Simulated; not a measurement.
Trial structure: [H9Si4]+ (intended: bonds 9 H–Si, 3 Si–Si), torsions set: Si1-Si2-Si3-Si4 = 120 deg, Si2-Si3-Si4-H11 = 0 deg.

```xyz
13

Si     2.3649     2.1243     0.0851
Si     1.1047     0.1174     0.0888
Si    -0.9144    -0.8101     0.9236
Si    -2.3333    -1.5402    -0.8119
H      3.7174     1.9207    -0.4451
H      2.4062     2.6082     1.4673
H      1.5931     3.0337    -0.7701
H      1.7927    -0.8269    -0.8084
H     -0.4475    -1.8172     1.8947
H     -1.4206     0.3090     1.7402
H     -1.7174    -1.2923    -2.1074
H     -2.5314    -2.9752    -0.5839
H     -3.6144    -0.8515    -0.6726
```
Charge +1, spin multiplicity 1.

Q: Where does a relaxation with PBE/def2-TZVP, restricted take it?

A: After 39 energy evaluations the energy has fallen by 80.8 kJ/mol and it rearranges. Against the intended bonding: Newly counted as bonds: Si2–H11 (3.84 → 1.69 Å). The end point (C1): minimum.

Final geometry:
Bond lengths (Å): Si1–Si2 2.371, Si1–H5 1.488, Si1–H6 1.490, Si1–H7 1.489, Si2–Si3 2.345, Si2–H8 1.494, Si2–H11 1.692, Si3–Si4 2.326, Si3–H9 1.484, Si3–H10 1.485, Si4–H11 1.688, Si4–H12 1.487, Si4–H13 1.488; angles (°): Si2–Si1–H5 107.0, Si2–Si1–H6 103.6, Si2–Si1–H7 105.5, H5–Si1–H6 113.5, H5–Si1–H7 113.4, H6–Si1–H7 112.8, Si1–Si2–Si3 126.4, Si1–Si2–H8 120.6, Si1–Si2–H11 98.1, Si3–Si2–H8 111.0, Si3–Si2–H11 92.1, H8–Si2–H11 93.4, Si2–Si3–Si4 70.0, Si2–Si3–H9 114.8, Si2–Si3–H10 115.4, Si4–Si3–H9 114.9, Si4–Si3–H10 113.6, H9–Si3–H10 118.8, Si3–Si4–H11 92.9, Si3–Si4–H12 121.4, Si3–Si4–H13 120.1, H11–Si4–H12 96.5, H11–Si4–H13 94.1, H12–Si4–H13 116.7, Si2–H11–Si4 104.8.

Bonds are judged by distance (1.2 times the sum of covalent radii, 1.32 for bridging hydrogen, 1.5 where pieces are held stiffly; atoms across a flat four-ring of two O, N, S or halogen bridges, and doubly bridged s-block atoms, are not joined).
